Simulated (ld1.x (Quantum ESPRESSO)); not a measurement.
## Al (Z = 13): PAW pseudisation with LDA (PZ), scalar-relativistic reference atom.

| Quantity | Value |
| --- | --- |
| Element | aluminium |
| Generator | ld1.x (Quantum ESPRESSO) 7.5 |
| Type | PAW |
| Functional | LDA (PZ) |
| Relativity | scalar-relativistic |
| Frozen core | [He] |
| Valence charge | 11 |
| Reference configuration | 2s2 2p6 3s2 3p1 |
| Partial waves | 2s (bound): rcut 0.95, rcutus 1.10 bohr; 3s (bound): rcut 0.95, rcutus 1.10 bohr; 2p (bound): rcut 1.05, rcutus 1.25 bohr; 3p (bound): rcut 1.05, rcutus 1.25 bohr; 3d channel at -0.15 Ry: rcut 1.05, rcutus 1.30 bohr; 3d channel at 1.3 Ry: rcut 1.05, rcutus 1.30 bohr |
| Local potential | all-electron potential smoothed inside 1.25 bohr (lloc = -2) |
| Core correction | Bessel-smoothed model core inside 0.55 bohr |
| Augmentation charge | PSQ, radius 1.10 bohr |

All-electron outer shells of the reference configuration (LDA (PZ), scalar-relativistic, ld1.x):

```csv
shell,level (eV),outermost node (bohr),outermost maximum (bohr)
1s,-1504.30,–,0.08
2s,-107.50,0.17,0.50
2p,-69.71,–,0.43
3s,-7.84,0.80,2.06
3p,-2.79,0.82,2.64
```

Task: Is a potential produced?

Result: No. ld1.x (Quantum ESPRESSO) 7.5 stopped with "find_q: problem finding q": no Bessel wave vectors were found for the pseudised augmentation function at its matching radius.

Timing: the calculation behind this lasted 0.08 s of wall time on one thread (processor not recorded).
